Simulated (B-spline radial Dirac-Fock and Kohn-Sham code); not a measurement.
# Core-level shifts of fermium with charge state

Model: relaxed Dirac-Fock hole states (ΔSCF) with Breit and QED corrections and a finite nucleus. Program: a radial atomic solver. Each ion is free and in its tabulated ground configuration. The model has no electron correlation.

Reference: Fm¹¹⁺, [Xe] 4f14 5d10 5f7 6s2 6p2, with M1 (3s) 7420.8 eV, M5 (3d5/2) 4700.1 eV, N4 (4d3/2) 1275.3 eV, N5 (4d5/2) 1208.6 eV, N7 (4f7/2) 777.1 eV, Kα1 (K-L3) 121052.8 eV, Kβ1 (K-M3) 136503.7 eV, Lα1 (L3-M5) 16371.7 eV. Shifts from it, in eV (a dash: the subshell is empty, belongs to an open shell averaged over j, or its hole state is left out as unreliable):

```tsv
ion	configuration	M1 (3s)	M5 (3d5/2)	N4 (4d3/2)	N5 (4d5/2)	N7 (4f7/2)	Kα1	Kβ1	Lα1
Fm¹²⁺	[Xe] 4f14 5d10 5f6 6s2 6p2	?	?	?	?	?	?	?	?
Fm¹³⁺	[Xe] 4f14 5d10 5f5 6s2 6p2	+57.9	+57.8	+56.4	+56.4	+56.3	-1.08	-1.81	-0.71
Fm¹⁴⁺	[Xe] 4f14 5d10 5f5 6s2 6p1	+80.7	+80.6	+78.8	+78.7	+78.7	-0.33	-0.55	-0.28
Fm¹⁵⁺	[Xe] 4f14 5d10 5f5 6s2	+104.0	+104.0	+101.7	+101.6	+101.6	+0.46	+0.79	+0.18
Fm¹⁶⁺	[Xe] 4f14 5d10 5f4 6s2	+136.0	+135.8	+132.6	+132.4	+132.5	-0.07	-0.06	-0.14
Fm¹⁷⁺	[Xe] 4f14 5d10 5f3 6s2	+168.9	+168.6	+164.4	+164.1	+164.2	-0.64	-0.95	-0.46
```

**Question.** Give the missing shifts for Fm¹²⁺.

**Answer.** M1 (3s) +28.4, M5 (3d5/2) +28.3, N4 (4d3/2) +27.7, N5 (4d5/2) +27.7, N7 (4f7/2) +27.7, Kα1 -0.52, Kβ1 -0.88, Lα1 -0.35 (eV).

Over this range M1 (3s) moves by +168.9 eV and Kα1 by -0.6 eV: a line is a difference of two levels that shift in the same direction.

Values without a named source are computed, but for edge energies of neutral atoms, which are taken from tables.
